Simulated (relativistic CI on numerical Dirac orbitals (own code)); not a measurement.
# At³⁷⁺: sensitivity of the levels to the model

Base calculation: Dirac-Coulomb-Breit CI, KLI orbitals optimised for each configuration, a model potential for QED, unscaled Slater integrals.

Configurations in the expansion (outside the closed core [Ar] 3d10): 4s²4p⁶4d¹⁰4f², 4s²4p⁶4d⁹4f³, 4s²4p⁶4d¹⁰4f5s, 4s²4p⁵4d¹⁰4f³, 4s²4p⁶4d¹⁰4f5p, 4s²4p⁶4d¹⁰5s², 4s4p⁶4d¹⁰4f³, 4s²4p⁶4d¹⁰5s5p, 4s²4p⁶4d¹⁰4f5d, 4s²4p⁶4d⁹4f²5s, 4s²4p⁶4d¹⁰5p², 4s²4p⁶4d¹⁰5s5d, 4s²4p⁶4d¹⁰4f5f, 4s²4p⁶4d⁹4f²5p, 4s²4p⁶4d¹⁰5p5d, 4s²4p⁶4d¹⁰4f5g, 4s²4p⁶4d¹⁰4f6s, 4s²4p⁶4d¹⁰5d², 4s²4p⁶4d¹⁰4f6p, 4s²4p⁵4d¹⁰4f²5s, 4s²4p⁶4d¹⁰4f6d, 4s²4p⁶4d¹⁰4f6g, 4s²4p⁶4d¹⁰4f7s, 4s4p⁶4d¹⁰4f5s², 4s4p⁶4d¹⁰4f5p². Double excitations out of closed p, d and f shells are left out; levels of such configurations are missing from the list, as are those of other unlisted configurations, and high levels can miss mixing partners.

The lowest level and the first level of each name with at least 55 % of one term (blank where a level has no safe partner in the second run):

```tsv
Level	Base (cm⁻¹)	Shift (cm⁻¹)
4s²4p⁶4d¹⁰4f² ³H4	0	0
4s²4p⁶4d¹⁰4f² ³F2	29540	-2331
4s²4p⁶4d¹⁰4f² ³H5	68837	+365
4s²4p⁶4d¹⁰4f² ³F3	87252	-1277
4s²4p⁶4d¹⁰4f² ³P0	111550	-9532
4s²4p⁶4d¹⁰4f² ³H6	115051	-2032
4s²4p⁶4d¹⁰4f² ³P1	153724	-7555
4s²4p⁶4d¹⁰4f² ³F4	161850	-1485
4s²4p⁶4d¹⁰4f² ¹I6	172666	-4879
4s²4p⁶4d¹⁰4f² ¹S0	309777	-17169
4s²4p⁶4d⁹4f³ ⁵G°2	2036987	+12218
4s²4p⁶4d⁹4f³ ⁵D°0	2100713	+8382
```

At this charge energies of transitions that change n are usually good to better than 1 %, and those within a shell (Δn = 0) to a few per cent. Terms inside the open d or f shell come out 10 to 20 % too wide with unscaled integrals.

One thing was changed in a second run, which moved the levels as shown. Which?
A. valence Slater integrals scaled by 0.9
B. non-relativistic limit
C. Breit term removed
D. configuration mixing switched off
E. QED terms removed

A. Valence Slater integrals scaled by 0.9. Scaling acts on the splittings between terms and on the mixing, and leaves the fine structure of pure LS terms nearly alone; in jj coupling it moves the levels of one term differently.

LS names give the leading component of a level, which can be under half, so a name can repeat, a term be missing and a line seem to break the LS rules.

Cost: two timed runs behind this took 2.7 s of wall time each, on one thread of Arm Neoverse V2. The hosts were shared with other jobs, which can slow a run.
